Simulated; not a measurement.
Results of a calculation; reference values are marked as such.
Species: Rh5+. Configuration: [Kr] 4d3 5p1 (not the ground configuration). Code: a radial shooting solver on a logarithmic mesh with Libxc functionals. Model: scalar-relativistic Kohn-Sham, PBEsol, spin-polarised, spherical densities, finite nucleus; open shells are filled with parallel spins first (spin-orbit coupling, left out, can overturn this in heavy ions); Fermi nuclear charge, rms radius 4.4945 fm.

Normalised radial functions P(r) = r R(r), r in bohr:

r,4p up,4d down
0.001475,0.0013,0.0000
0.001952,0.0022,0.0000
0.002582,0.0037,0.0000
0.003417,0.0060,0.0000
0.004485,0.0098,0.0001
0.005934,0.0161,0.0002
0.007851,0.0262,0.0004
0.01039,0.0423,0.0009
0.01374,0.0672,0.0021
0.01819,0.1042,0.0044
0.02406,0.1565,0.0092
0.03184,0.2248,0.0189
0.04212,0.3035,0.0376
0.05529,0.3727,0.0703
0.07316,0.4022,0.1269
0.0968,0.3401,0.2138
0.1281,0.1444,0.3286
0.1695,-0.1722,0.4478
0.2242,-0.4945,0.5172
0.2967,-0.6158,0.4596
0.3925,-0.3615,0.2159
0.5194,0.2299,-0.1962
0.6817,0.8391,-0.6374
0.902,1.1345,-0.9451
1.193,0.9598,-0.9618
1.579,0.5399,-0.7150
2.089,0.1954,-0.3846
2.765,0.0415,-0.1386
3.658,0.0044,-0.0295
4.84,0.0002,-0.0032
6.404,0.0000,-0.0001

4p up: eigenvalue -127.27 eV, 2 radial nodes at r = 0.147, 0.471 bohr, <r> = 1.03 bohr, 90 % of the charge inside 1.50 bohr. 4d down (empty): eigenvalue -74.321 eV, 1 radial node at r = 0.459 bohr, <r> = 1.22 bohr, 90 % of the charge inside 1.85 bohr.

Timing: the calculation behind this took 0.27 s (wall time) on one thread (processor not recorded).
